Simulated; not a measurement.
Z-matrix (Å, degrees):
```
C
C 1 1.546
C 1 1.521 2 85.8
H 1 1.091 2 113.4 3 116.4
H 1 1.091 2 113.4 3 -116.4
F 2 1.350 1 115.5 3 117.3
F 2 1.350 1 115.5 3 -117.3
C 2 1.499 1 85.9 3 -0.0
H 3 1.080 1 132.3 2 -180.0
F 8 1.313 2 130.2 1 -180.0
```

Total charge 0; spin multiplicity 1.

(1) List the ωB97M-V/def2-TZVPP orbital energies in eV. (An estimate is asked.)

Results:

(1) The program gave: Occupied: -678.76, -678.11, -678.11, -286.41, -284.34, -282.46, -282.36, -38.21, -37.92, -36.51, -28.02, -22.28, -21.88, -19.38, -19.07, -18.54, -17.69, -16.53, -16.31, -15.84, -15.31, -14.67, -14.01, -13.83, -13.07, -11.87, -10.26. Lowest empty: 1.82, 3.09, 3.50, 3.85, 4.13, 5.15, 5.35, 6.52.

Wall-clock time of a run on this molecule: wB97M-V/def2-TZVPP single point, 12 s. It ran on 4 threads of Arm Neoverse V1. Shared host; development build.
